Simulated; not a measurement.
HBe, doublet, geometry from GFN2-xTB (such geometries of metal compounds can be far from the true shape) (the spin is typed, not shown lowest).

Input for the program:
Input:
```yaml
crystal:
  periodic: [false, false, false]
  atoms:
    - {symbol: Be, position_ang: [-0.00000000, -0.00000000, -0.26243405]}
    - {symbol: H, position_ang: [0.00000000, 0.00000000, 1.04973619]}
basis:
  gaussian:
    orbitals: def2-SVP
hamiltonian:
  xc: pbe
magnetization: {spin_polarized: true, initial_magnetization: 1}
```

Question: What number of basis functions does PBE/def2-SVP give?

Answer: 14

Question: Give the <S^2> at the level PBE/def2-SVP.

Answer: 0.750

Question: What total energy does PBE/def2-SVP give?

Answer: -15.1980 Eh
